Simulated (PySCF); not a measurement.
Structure with atom numbers: `[CH3:1][C:2]1=[CH:3][C@H:4]([F:5])[CH2:6][O:7]1` (H(Xn): hydrogen on atom n). Ha(C6) is cis to F5 on the ring; Hb(C6) is trans to F5 on the ring.

GIAO PBE0/pcSseg-1 shifts (PySCF 2.14.0 with density-fitted response routines, gas phase, non-relativistic, equivalent atoms averaged), each against references optimised in the same way as the molecule (TMS, CFCl3, H2O).

On the GFN2-xTB geometry: C2 172.0, C3 101.8, C4 100.5, C6 79.5, C1 16.6, F5 -171.0, O7 153.8, H(C4) 6.12, H(C3) 5.19, Ha(C6) 4.63, Hb(C6) 4.55, H(C1) 1.97 ppm.

Problem. What changes on the PBE0-D3(BJ)/def2-SVP geometry?

Solution. 
```csv
atoms,δ (ppm),change
C2,171.7,-0.3
C3,100.0,-1.8
C4,95.0,-5.5
C6,78.9,-0.6
C1,16.0,-0.6
F5,-161.8,+9.2
O7,154.8,+1.0
H(C4),5.43,-0.69
H(C3),5.12,-0.07
Ha(C6),4.46,-0.17
Hb(C6),4.06,-0.49
H(C1),1.90,-0.07
```

Unscaled 19F shifts against computed CFCl3 carry errors that often reach 10 to 50 ppm.

Bonds between heavy atoms that differ most (equivalent bonds averaged): C2–C3 1.333 → 1.345 Å, C4–C6 1.538 → 1.527 Å, O7–C2 1.364 → 1.353 Å, C3–C4 1.495 → 1.489 Å, C1–C2 1.485 → 1.481 Å. Mean change of bonds to hydrogen: C–H +0.011 Å.

Cost: of two timed runs behind this (PBE0/pcSseg-1 NMR shielding; inputs of 14 atoms), the shorter took 14 s of wall time and the longer 16 s, on one thread (processor not recorded).
